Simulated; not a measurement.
All-electron atom: Th+ in [Rn] 6d3 (not the ground configuration). Method: scalar-relativistic Kohn-Sham, PBEsol, spin-polarised, spherical densities, finite nucleus; open shells are filled with parallel spins first (spin-orbit coupling, left out, can overturn this in heavy ions); Fermi nuclear charge, rms radius 5.7848 fm; computed with a radial shooting solver on a logarithmic mesh with Libxc functionals.

Radial electron density D(r) = 4 pi r^2 rho(r):

r (bohr),D(r) (e/bohr),spin D(r)
0.0008862,16.69,-0.0000701
0.00104,20.69,-0.0000865
0.001211,25.24,-0.000105
0.001421,30.94,-0.000128
0.001654,37.31,-0.000153
0.001925,44.66,-0.000182
0.00226,53.48,-0.000216
0.002631,62.85,-0.000251
0.003087,73.60,-0.000292
0.003594,84.37,-0.000332
0.004217,95.84,-0.000375
0.00491,106.3,-0.000416
0.005715,115.6,-0.000459
0.006707,123.2,-0.000508
0.007808,127.7,-0.000565
0.009163,129.1,-0.000650
0.01067,127.1,-0.000771
0.01252,122.5,-0.000962
0.01457,117.4,-0.00122
0.01697,113.9,-0.00153
0.01991,115.0,-0.00183
0.02318,122.4,-0.00187
0.0272,136.9,-0.00125
0.03166,153.9,0.000586
0.03716,169.4,0.00466
0.04326,175.7,0.0113
0.05036,170.7,0.0207
0.0591,156.2,0.0325
0.0688,142.6,0.0430
0.08074,139.3,0.0489
0.09399,149.5,0.0455
0.1103,164.5,0.0314
0.1284,166.9,0.0126
0.1495,149.8,-0.000758
0.1754,120.5,0.00420
0.2042,102.4,0.0314
0.2397,105.0,0.0700
0.279,117.0,0.0887
0.3274,116.8,0.0670
0.3811,96.75,0.0195
0.4437,68.63,-0.00497
0.5207,47.26,0.0458
0.6062,39.11,0.156
0.7114,35.63,0.245
0.8281,30.09,0.210
0.9718,21.73,0.0600
1.131,14.89,-0.0509
1.317,10.92,0.0279
1.546,8.822,0.366
1.799,7.221,0.812
2.112,5.307,1.19
2.458,3.538,1.31
2.885,2.103,1.17
3.358,1.207,0.881
3.91,0.6512,0.562
4.588,0.3070,0.290
5.341,0.1309,0.128
6.268,0.04428,0.0441
7.297,0.01262,0.0126
8.563,0.002489,0.00249
9.968,0.0003792,0.000379

D(r) has 4 maxima, at r = 0.00895, 0.0436, 0.121, 0.302 bohr, and minima at 0.0179, 0.0770, 0.216 bohr, inside which lie 1.85, 10.83, 30.08 electrons.

Timing: the run behind this needed 0.29 s of wall time on one thread of Arm Neoverse V2. The host was shared with other jobs.
